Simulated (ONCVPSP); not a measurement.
**bismuth (Bi): ONCV pseudisation with PBE, non-relativistic reference atom.**

ONCVPSP 4.0.1 input, shortened (lines: element, Z, core and valence counts, functional; n l f; lmax; l rc ep ncon nbas qcut; lloc lpopt rc5 dvloc0; l nproj debl; icmod fcfact rcfact), PBE, non-relativistic:

```
  Bi 83.00   13    2        4      upf
    1    0    2.00
    2    0    2.00
    2    1    6.00
    3    0    2.00
    3    1    6.00
    3    2   10.00
    4    0    2.00
    4    1    6.00
    4    2   10.00
    4    3   14.00
    5    0    2.00
    5    1    6.00
    5    2   10.00
    6    0    2.00
    6    1    1.00
    2
    0    1.70    0.00    4    8    3.40
    1    2.50    0.00    3    6    3.60
    2    2.70    0.31    4    8    3.20
    0    5    1.70    0.00
    0    0    1.70
    1    3    1.90
    2    2    1.70
    0    0.00    0.00
```

All-electron outer shells of the reference configuration (PBE, non-relativistic, ld1.x):

```json
{"shell": "5p", "level (eV)": "-106.75", "outermost node (bohr)": "0.50", "outermost maximum (bohr)": "0.90"}
{"shell": "5d", "level (eV)": "-47.99", "outermost node (bohr)": "0.51", "outermost maximum (bohr)": "1.03"}
{"shell": "6s", "level (eV)": "-26.73", "outermost node (bohr)": "1.10", "outermost maximum (bohr)": "2.05"}
{"shell": "6p", "level (eV)": "-19.01", "outermost node (bohr)": "1.18", "outermost maximum (bohr)": "2.35"}
```

Task: Is a potential produced?

Result: No. ONCVPSP 4.0.1 stopped with "optimize: ERROR ps0norm > uunorm, code will stop": the continuity conditions at rc already need more norm inside rc than the all-electron wave has, so norm conservation cannot be met. It happened in the s channel.

The ONCVPSP run behind this lasted 0.4 s of wall time on one thread (processor not recorded).
